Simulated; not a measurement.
Values are calculated unless marked as measured or tabulated.
Zn V, 26 electrons, occupied as [Ar] 3d7.5 4d0.5 (fractional occupations, a model configuration). Level of theory: Dirac Kohn-Sham, BLYP, spin-unpolarised, spherical densities, finite nucleus; open shells fill j = l - 1/2 first; Fermi nuclear charge, rms radius 3.9283 fm (a radial shooting solver on a logarithmic mesh with Libxc functionals).

Normalised radial functions P(r) = r R(r) (large component), r in bohr:

```
   r/bohr * 3p3/2 (the largest magnitude, 1.27, reaches the edge; | marks zero)
 0.002888                             *
 0.003791                             *
 0.004976                             *
 0.006531                             *
 0.008573                             *
  0.01125                             |*
  0.01465                             |*
  0.01923                             | *
  0.02525                             |  *
  0.03314                             |   *
  0.04349                             |     *
  0.05709                             |        *
  0.07494                             |           *
  0.09836                             |             *
   0.1291                             |              *
   0.1695                             |           *
   0.2224                             |   *
    0.292                      *      |
   0.3832           *                 |
    0.503   *                         |
   0.6603  *                          |
   0.8667        *                    |
    1.128                *            |
    1.481                       *     |
    1.944                           * |
    2.552                             *
     3.35                             *
    4.397                             *
    5.771                             *
    7.575                             *
```

3p3/2: eigenvalue -154.08 eV, 1 radial node at r = 0.250 bohr, <r> = 0.695 bohr, 90 % of the charge inside 1.07 bohr.

Time and hardware: the run behind this took 0.15 s of wall time on one thread (processor not recorded).
